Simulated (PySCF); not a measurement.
# C3H11GeN: core ionisation energies

Species: GeHMe2(NHMe), C3H11GeN.
Structure used (PBE0-D3(BJ)/def2-SVP), in Å, numbered top down from 1:
```xyz
16
C3H11GeN angstrom
Ge     0.4297    0.3096    0.3952
H      0.4453    0.3726    1.9402
C      2.2300    0.3620   -0.3475
H      2.7508    1.2826   -0.0461
H      2.1937    0.3351   -1.4472
H      2.8114   -0.5023    0.0044
C     -0.6333    1.8031   -0.2982
H     -0.2030    2.7646    0.0216
H     -1.6703    1.7530    0.0656
H     -0.6504    1.7799   -1.3985
N     -0.2646   -1.3411   -0.0272
C     -1.5738   -1.7356    0.4312
H     -0.0775   -1.6409   -0.9791
H     -1.7142   -2.8268    0.3404
H     -1.6815   -1.4973    1.5026
H     -2.4268   -1.2524   -0.0910
```

The calculation used PySCF, delta-SCF UKS SCAN, pcX-2 on the ionised atom, pcseg-1 elsewhere, spin-free X2C. Vertical ΔSCF values, vacuum level as zero.

Task: Give the core binding energies atom by atom.

Result: 
```csv
atom(s),bonded to,level,binding energy (eV),above the level's lowest (eV),count
N11,"C, H and Ge",N 1s,403.82,0.00,1
C12,N and 3 H,C 1s,291.25,+1.20,1
C3/C7,3 H and Ge,C 1s,290.05,0.00,2
```

Lowest listed C 1s: C3/C7, bonded to 3 H and Ge. Highest, 1.20 eV above it: C12, bonded to N and 3 H.

Task: Which photon energy gives electrons from C 1s of C3/C7 a kinetic energy of 150 eV, and what is their de Broglie wavelength?

Result: hν = 290.05 + 150 = 440.05 eV, recoil neglected; λ = 12.264 Å/√(E/eV) = 1.00 Å.

Task: What is the longest wavelength that can ionise C 1s of C3/C7 vertically?

Result: λ = hc/E = 12398.42 eV Å / 290.05 eV = 42.746 Å.

One atom of each set of topologically equivalent atoms was ionised and stands for the set; in this conformer not all members are related by symmetry, and their own values weren't computed. No level of germanium is listed. Isolated species at its PBE0-D3(BJ)/def2-SVP geometry (one conformer only).

Timing: the PySCF run behind this (16 atoms in its input) took 58 s of wall time on one thread of Intel Xeon at 2.5 GHz, with a peak memory of 0.67 GiB. The host was shared with other jobs.
